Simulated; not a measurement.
Results of a calculation; reference values are marked as such.
Mc I, 115 electrons, occupied as [Rn] 5f14 6d10 7s2 7p3 (a chosen configuration; the ground configuration is not known). Code: a radial shooting solver on a logarithmic mesh with Libxc functionals. Model: non-relativistic Kohn-Sham, r2SCAN, spin-polarised, spherical densities, point nucleus; open shells are filled with parallel spins first (spin-orbit coupling, left out, can overturn this in heavy ions); meta-GGA in the generalised Kohn-Sham scheme; relativity is left out, which matters for an element this heavy.

Unscreened Slater integrals over Kohn-Sham orbitals (eV). They are taken over the spin-up orbitals.

integral     value
F0(7p,7p)   7.3948
F2(7p,7p)   4.0400
F0(7p,7s)   8.0123
G1(7p,7s)   5.3357
F0(7p,6d)   9.1654
F2(7p,6d)   2.6989
G1(7p,6d)  0.81777
G3(7p,6d)  0.73324
F0(7p,6p)   9.3303
F2(7p,6p)   2.1494
G0(7p,6p)  0.30903
G2(7p,6p)  0.43433
F0(7s,7s)   8.8713
F0(7s,6d)   10.721
G2(7s,6d)   1.4665
F0(7s,6p)   10.989
G1(7s,6p)  0.64247
F0(6d,6d)   17.215
F2(6d,6d)   9.2752
F4(6d,6d)   6.2951
F0(6d,6p)   18.775
F2(6d,6p)   9.9202
G1(6d,6p)   12.202
G3(6d,6p)   7.7204
F0(6p,6p)   20.955
F2(6p,6p)   11.557

Derived for the open shells (J is the average intra-shell exchange parameter used in DFT+U). 7p: J = F2/5 = 0.8080 eV.

Cost: the calculation behind this took 0.31 s on one thread (processor not recorded).
